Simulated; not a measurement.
Reaction (redistribution): `B[SiH](F)F` + `C[SiH2]CBr` → `B[SiH](F)Br` + `C[SiH2]CF`

Program: an electronic-structure code. Geometries: PBE0-D4/def2-TZVP. ΔE: electronic, gas phase. CCSD(T)/CBS adds triple-zeta CCSD(T) − MP2 to the extrapolated MP2 energy (def2 sets, frozen cores). For Br outer-core shells are correlated without core-valence functions, which leaves a few kJ/mol of doubt a bond. Scalar relativity is left out up to krypton. Each species was taken in one conformer, which may not be the lowest. Close contacts that the SMILES don't draw, and that count in the energies: Br···B 2.66 Å in `B[SiH](F)Br`.

| species | SCS-MP2/def2-TZVPP energy (Eh) |
| --- | --- |
| `B[SiH](F)F` | -515.16460 |
| `C[SiH2]CBr` | -2941.96809 |
| `B[SiH](F)Br` | -2988.08879 |
| `C[SiH2]CF` | -469.00118 |

Question: Work out ΔE.

Answer: ΔE = (-2988.08879) + (-469.00118) − (-515.16460) − (-2941.96809) = 0.04272 Eh = +112.2 kJ/mol. CCSD(T)/CBS gives +103.0 kJ/mol.

Largest T1 diagnostic among the species: 0.012.

From BLYP to BHLYP (50 % exact exchange), in def2-TZVPP and without D4, ΔE moves by +20.1 kJ/mol. In def2-TZVPP, CCSD(T) changes the Hartree–Fock value by −15.0 kJ/mol (the triples alone add −4.0 kJ/mol) and MP2 changes it by −9.7 kJ/mol. Leaving LDA and LC-ωPBE aside and taking each functional with its dispersion term where it has one, the values, not all of them listed here, spread over 34.0 kJ/mol, from PBE-D4 to BHLYP-D4. LDA lies −7.1 kJ/mol from PBE without D4.

Wall-clock times of runs on species here (7 to 11 atoms): LC-wPBE/def2-TZVPP single point (4 runs), 1.8 to 3.6 s each; PBE0-D4/def2-TZVPP single point (4 runs), 1.9 to 4.2 s each; PBE0-D4/def2-TZVP relaxation (4 runs), 13 to 49 s each; PBE0-D4/def2-TZVP vibrational analysis (4 runs), 64 s to 3.1 min each. They ran on 2 to 4 threads of Arm Neoverse V1 or Intel Xeon 6975P-C. The hosts were shared with other jobs. The program was a development build.
